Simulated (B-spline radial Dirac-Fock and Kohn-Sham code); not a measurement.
Model: multi-electron Dirac-Fock with separately optimised hole states, Breit and Lamb-shift corrections added in first order. Program: a radial atomic solver. Correlation energy is missing from these numbers.

**Question.** An atom or ion in its tabulated ground configuration has these computed binding energies (the last is its least bound level). Which is it?

```csv
level,binding energy (eV)
K,86637.2
L2,17674.2
L3,15731.1
M1,6708.7
M2,6444.6
M3,5973.2
"M4,5",5529.2
```

**Answer.** Hg⁵⁵⁺: Z = 80 with 25 electrons, [Ar] 3d7. The hydrogen-like estimate √(E/Ry) = 79.8 for the K level lies 0.2 below Z (screening lowers it, relativity raises it); the outermost level, at 5529.2 eV, fixes the charge.

**Question.** Identify the element and charge state from the binding energies below (tabulated ground configuration; the least bound level is included).

```csv
level,binding energy (eV)
L3,10916.5
M2,2841.1
M3,2507.0
M4,2076.3
N3,519.0
N7,92.03
"O4,5",40.04
```

**Answer.** Os³⁺: Z = 76 with 73 electrons, [Xe] 4f14 5d5.

**Question.** An atom or ion in its tabulated ground configuration has these computed binding energies (the last is its least bound level). Which is it?

```
level  binding energy (eV)
    K              56593.4
   L1              13675.8
 L2,3              13011.4
```

**Answer.** Gd⁵⁹⁺: Z = 64 with 5 electrons, [He] 2s2 2p1. The hydrogen-like estimate √(E/Ry) = 64.5 for the K level lies 0.5 above Z (screening lowers it, relativity raises it); the outermost level, at 13011.4 eV, fixes the charge.

**Question.** An atom or ion in its tabulated ground configuration has these computed binding energies (the last is its least bound level). Which is it?

```tsv
level	binding energy (eV)
L2	25144.5
M3	5163.1
M5	4286.2
N4	1032.9
N7	559.3
O4	177.2
O6,7	37.42
```

**Answer.** Cf³⁺: Z = 98 with 95 electrons, [Rn] 5f9.

**Question.** Identify the element and charge state from the binding energies below (tabulated ground configuration; the least bound level is included).

```
level  binding energy (eV)
   1s             118750.4
   2s              22520.7
2p1/2              21688.2
   3s               5837.3
3d3/2               3941.1
4p3/2               1180.2
   5f                80.29
```

**Answer.** Np⁶⁺: Z = 93 with 87 electrons, [Rn] 5f1. The hydrogen-like estimate √(E/Ry) = 93.4 for the K level lies 0.4 above Z (screening lowers it, relativity raises it); the outermost level, at 80.29 eV, fixes the charge.
